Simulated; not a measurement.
Two isomers of C3H7BFN: A = `C=CB(N)CF`, B = `C/C(BN)=C\F`.

Computed with an electronic-structure code on PBE0-D4/def2-TZVP structures; ΔE is electronic, products minus reactants. CCSD(T)/CBS adds triple-zeta CCSD(T) − MP2 to the extrapolated MP2 energy (def2 sets, frozen cores). Functionals use def2-TZVPP. B3LYP here is the variant with VWN-RPA as its local correlation; programs differ in this. One conformer a species, not always the lowest.

Task: Which is lower in electronic energy at CCSD(T)/CBS, and by how much? (An estimate is asked.)

Result: the program gave: B, by 15.1 kJ/mol.

Task: Give E(B) − E(A) in kJ/mol with B3LYP, CCSD/def2-TZVPP, r2SCAN-D4, ωB97M-V, MP2/def2-TZVPP, B3LYP-D4, PBE-D4. (Estimate.)

Result: Computed: B3LYP -16.4, CCSD/def2-TZVPP -14.0, r2SCAN-D4 -24.0, ωB97M-V -17.3, MP2/def2-TZVPP -21.6, B3LYP-D4 -16.9, PBE-D4 -25.1. None reverses the order clearly.

Largest T1 diagnostic: 0.012.

In def2-TZVPP, CCSD(T) changes the Hartree–Fock value by −8.1 kJ/mol (the triples alone add −2.6 kJ/mol) and MP2 changes it by −13.2 kJ/mol.

Wall times of runs on species here (13 atoms): PBE-D4/def2-TZVPP single point (2 runs), 3 to 3.2 s each; CCSD(T)/def2-TZVPP single point (2 runs), 5.8 to 6 min each. They ran on 4 threads of Arm Neoverse V1. The hosts were shared, and the program was a development build.
